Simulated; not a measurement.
## Nudged elastic band run: AlClF2H2

Input:

```yaml
crystal:
  periodic: [false, false, false]
  atoms:
    - { symbol: Al, position_ang: [0.094222, 0.063096, 0.085703] }
    - { symbol: H, position_ang: [0.079918, 0.628972, 1.557703] }
    - { symbol: Cl, position_ang: [1.805428, 0.263526, -1.13074] }
    - { symbol: F, position_ang: [-1.371164, -0.142669, -0.685613] }
    - { symbol: F, position_ang: [0.286797, -1.841495, 0.789672] }
    - { symbol: H, position_ang: [0.215599, -1.800628, 1.725275] }
basis:
  gaussian: { orbitals: def2-SVP }
hamiltonian:
  xc: b3lyp
neb:
  order_check: false
  images: 5
  f_tol: 0.05
  max_iterations: 60
  final_atoms:
    - { symbol: Al, position_ang: [0.12728018, -0.64051221, -0.24364638] }
    - { symbol: H, position_ang: [0.07356752, 0.18229937, 1.80717097] }
    - { symbol: Cl, position_ang: [1.80753905, 0.38904977, -0.91398729] }
    - { symbol: F, position_ang: [-1.37080524, 0.02501581, -0.46763285] }
    - { symbol: F, position_ang: [0.26010006, -2.224463, 0.2292946] }
    - { symbol: H, position_ang: [0.21311843, -0.56058774, 1.93080095] }
  initial_path:
    images:
      - { positions_ang: [[0.094222, 0.063096, 0.085703], [0.079918, 0.628972, 1.557703], [1.805428, 0.263526, -1.13074], [-1.371164, -0.142669, -0.685613], [0.286797, -1.841495, 0.789672], [0.215599, -1.800628, 1.725275]] }
      - { positions_ang: [[0.05624129, 0.04188868, 0.06024444], [0.05997804, 0.41216128, 1.67806782], [1.83269295, 0.195677, -1.13552142], [-1.41413229, -0.10439774, -0.72552101], [0.34364991, -1.84024711, 0.72875161], [0.2323701, -1.53428011, 1.73597856]] }
      - { positions_ang: [[0.01826059, 0.02068135, 0.03478588], [0.04003807, 0.19535056, 1.79843265], [1.8599579, 0.127828, -1.14030285], [-1.45710057, -0.06612648, -0.76542902], [0.40050281, -1.83899922, 0.66783121], [0.2491412, -1.26793222, 1.74668212]] }
      - { positions_ang: [[-0.01972012, -0.00052597, 0.00932732], [0.02009811, -0.02146015, 1.91879747], [1.88722284, 0.05997901, -1.14508427], [-1.50006886, -0.02785522, -0.80533702], [0.45735572, -1.83775134, 0.60691082], [0.26591231, -1.00158433, 1.75738569]] }
      - { positions_ang: [[0.02927998, -0.21385471, -0.07499725], [0.03792125, 0.04645969, 1.88158864], [1.86066158, 0.16966926, -1.06805195], [-1.45698098, -0.01023154, -0.69276897], [0.39160383, -1.96665522, 0.48103875], [0.24831435, -0.85458547, 1.81519077]] }
      - { positions_ang: [[0.07828008, -0.42718346, -0.15932181], [0.05574439, 0.11437953, 1.8443798], [1.83410031, 0.27935951, -0.99101962], [-1.41389311, 0.00739213, -0.58020091], [0.32585195, -2.09555911, 0.35516668], [0.23071639, -0.7075866, 1.87299586]] }
      - { positions_ang: [[0.12728018, -0.64051221, -0.24364638], [0.07356752, 0.18229937, 1.80717097], [1.80753905, 0.38904977, -0.91398729], [-1.37080524, 0.02501581, -0.46763285], [0.26010006, -2.224463, 0.2292946], [0.21311843, -0.56058774, 1.93080095]] }
```

Command:

```bash
$ dft run input.yaml --threads 1 --pin off --max-ram 2048MiB --backend cpu --events-out ev --progress --plain --runs-dir out
```

Output, in part (warnings, iteration lines, the closing report on the highest movable image, with atoms numbered from 0):

```
NEB end point (image 0): max|allowed force component| = 2.230e-2 eV/Å (the criterion of neb.relax_end_points is 1.000e-2)
NEB end point (image 6): max|allowed force component| = 2.947e-2 eV/Å (the criterion of neb.relax_end_points is 1.000e-2)
NEB iter   1: max|band force component| = 3.736e0 eV/Å  barrier→ = 1.2401 eV  barrier← = 2.3198 eV  Δτ_max = 0.2000 Å  (172 SCF iters)
NEB iter   2: max|band force component| = 2.227e0 eV/Å  barrier→ = 0.3454 eV  barrier← = 1.4251 eV  Δτ_max = 0.1983 Å  (138 SCF iters)
NEB iter   3: max|band force component| = 2.737e0 eV/Å  barrier→ = 0.2293 eV  barrier← = 1.3090 eV  Δτ_max = 0.0996 Å  (137 SCF iters)
NEB iter   4: max|band force component| = 5.924e-1 eV/Å  barrier→ = 0.1176 eV  barrier← = 1.1972 eV  Δτ_max = 0.0674 Å  (142 SCF iters)
NEB iter   5: max|band force component| = 2.512e-1 eV/Å  barrier→ = 0.1094 eV  barrier← = 1.1891 eV  CI = image 2  Δτ_max = 0.1104 Å  (140 SCF iters)
NEB iter   6: max|band force component| = 6.464e-1 eV/Å  barrier→ = 0.1634 eV  barrier← = 1.2431 eV  CI = image 2  Δτ_max = 0.0557 Å  (137 SCF iters)
NEB iter   7: max|band force component| = 3.996e-1 eV/Å  barrier→ = 0.1626 eV  barrier← = 1.2423 eV  CI = image 2  Δτ_max = 0.0335 Å  (135 SCF iters)
NEB iter   8: max|band force component| = 1.830e-1 eV/Å  barrier→ = 0.1632 eV  barrier← = 1.2429 eV  CI = image 2  Δτ_max = 0.0127 Å  (141 SCF iters)
NEB iter   9: max|band force component| = 5.224e-2 eV/Å  barrier→ = 0.1616 eV  barrier← = 1.2413 eV  CI = image 2  Δτ_max = 0.0081 Å  (121 SCF iters)
NEB iter  10: max|band force component| = 2.924e-2 eV/Å  barrier→ = 0.1615 eV  barrier← = 1.2411 eV  CI = image 2  Δτ_max = 0.0000 Å  (238 SCF iters)
Total energy: -24580.52134431 eV, -903.3174981277 hartree
Atom 0 at     0.102971    -0.187967     0.003162 Å, force     0.010496    -0.020242     0.008506 eV/Å
Atom 1 at     0.138774     0.094674     1.659602 Å, force     0.005347    -0.002103     0.003741 eV/Å
Atom 2 at     1.812652     0.319903    -1.084702 Å, force    -0.007565    -0.002407     0.002194 eV/Å
Atom 3 at    -1.403310    -0.057047    -0.678040 Å, force    -0.003306     0.002264    -0.001868 eV/Å
Atom 4 at     0.243412    -1.883182     0.841396 Å, force     0.007965     0.029063     0.002783 eV/Å
Atom 5 at     0.216303    -1.115580     1.600581 Å, force    -0.012937    -0.006574    -0.015355 eV/Å
Dipole moment:     0.093255    -0.096277     0.420921 e Å
```

The run converged. A vibrational analysis at the climbing image gives one clearly imaginary mode, 722i cm⁻¹: a first-order saddle point. The orbitals stay closed-shell, which can raise the energy where a bond breaks towards radicals; this wasn't checked here.

Final band (atoms are numbered from 1 in the order of the input):

```tsv
image	path coordinate (Å)	energy (kcal/mol)	Al1–H2 (Å)	F5–H6 (Å)	H2–H6 (Å)
0	0.00	0.0	1.58	0.94	2.44
1	0.47	1.0	1.60	0.95	1.81
2	0.94	3.7	1.68	1.08	1.21
3	1.25	-4.6	1.80	1.37	0.92
4	1.56	-18.2	1.98	1.70	0.79
5	1.86	-23.8	2.15	2.04	0.77
6	2.17	-24.9	2.21	2.38	0.77
```

Run time: 2.2 min on 1 thread of Arm Neoverse V1, with other jobs on the host, peak memory 0.14 GiB.
